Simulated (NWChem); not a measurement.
```
         SMILES  formula  geometry optimised at
-  ------------  -------  ---------------------
A  [SiH](I)(F)F   SiHIF2          PBE0/def2-SVP
B        [GaH3]     GaH3          PBE0/def2-SVP
C      F[SiH2]F   SiH2F2          PBE0/def2-SVP
D   F[SiH](F)Br  SiHBrF2          PBE0/def2-SVP
```

### Question
Rank by static isotropic polarisability, lowest first, as NWChem gives it at CAM-B3LYP/def2-SVPD; def2 core potentials past Kr.

### Answer
C (26.2 bohr³), B (33.1 bohr³), D (45.0 bohr³), A (58.1 bohr³)
